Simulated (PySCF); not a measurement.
Isomers of CH6O2Si. Isolated molecules, 0 K electronic values unless said otherwise. One relaxed conformer stands for each flexible species; it need not be the lowest. Strings in code marks are SMILES.

Computed with PBE-D3(BJ)/def2-TZVP // B3LYP-D3(BJ)/def2-TZVP (PySCF). Excitations are Tamm–Dancoff values on a coarser integration grid. The basis has no diffuse functions, so Rydberg states are missing or too high.

```json
[
 {"species": "`OC[SiH2]O`", "S1–T1 gap (TDA) (eV)": "0.25", "S1 excitation (TDA) (eV)": "5.15", "HOMO–LUMO gap (eV)": "5.03", "HOMO (eV)": "-5.93", "S1 oscillator strength": "0.007"},
 {"species": "`OC(O)[SiH3]` (H–O–C–Si torsion 176°, Si–C–O–H torsion 58°)", "S1–T1 gap (TDA) (eV)": "0.31", "S1 excitation (TDA) (eV)": "6.14", "HOMO–LUMO gap (eV)": "6.01", "HOMO (eV)": "-6.36", "S1 oscillator strength": "0.013"},
 {"species": "`OCO[SiH3]` (H–O–C–O torsion -66°, O–C–O–Si torsion -57°)", "S1–T1 gap (TDA) (eV)": "0.26", "S1 excitation (TDA) (eV)": "6.47", "HOMO–LUMO gap (eV)": "6.35", "HOMO (eV)": "-6.84", "S1 oscillator strength": "0.026"},
 {"species": "`O[SiH](C)O` (O–Si–O–H torsion 118°, O–Si–O–H torsion -51°)", "S1–T1 gap (TDA) (eV)": "0.26", "S1 excitation (TDA) (eV)": "6.87", "HOMO–LUMO gap (eV)": "6.75", "HOMO (eV)": "-6.87", "S1 oscillator strength": "0.012"}
]
```
